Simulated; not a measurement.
Values are calculated unless marked as measured or tabulated.
The nuclear charge of neutral dubnium is varied continuously with 105 electrons held in [Rn] 5f14 6d3 7s2. Code: a radial shooting solver on a logarithmic mesh with Libxc functionals. Model: scalar-relativistic Kohn-Sham, r2SCAN, spin-polarised, spherical densities, finite nucleus; open shells are filled with parallel spins first (spin-orbit coupling, left out, can overturn this in heavy ions); meta-GGA in the generalised Kohn-Sham scheme; Fermi nuclear charge, rms radius 5.96 fm (estimated from 0.836 A^(1/3) + 0.57 fm). By the Hellmann-Feynman theorem dE/dZ = E(electron-nucleus)/Z, the electronic potential at the nucleus (averaged over a nucleus of fixed radius). The scalar-relativistic energy here is not variational (the density holds large components alone), so the two differ by a part that grows with Z.

\begin{tabular}{lrrrrr}
Z & E (hartree) & E(electron-nucleus)/Z (hartree) & HOMO & e(HOMO) (eV) & <r> HOMO (bohr) \\ \hline
104.75 & -39204.5298 & -975.224 & 6d & -1.732 & 2.622 \\
105 & -39453.1634 & -979.673 & 6d & -3.619 & 2.476 \\
105.25 & -39702.9558 & -984.137 & 6d & -5.700 & 2.362 \\
105.5 & -39953.9113 & -988.618 & 6d & -7.945 & 2.269 \\
105.75 & -40206.0347 & -993.115 & 6d & -10.337 & 2.190 \\
106 & -40459.3308 & -997.631 & 6d & -12.862 & 2.122 \\
\end{tabular}

The central difference of E at Z = 105 is -996.852 hartree, to compare with the third column; the second derivative is -18.5 hartree.

Cost: 6 timed runs behind this took 0.32 to 0.34 s of wall time each (median 0.33 s), on one thread (processor not recorded).
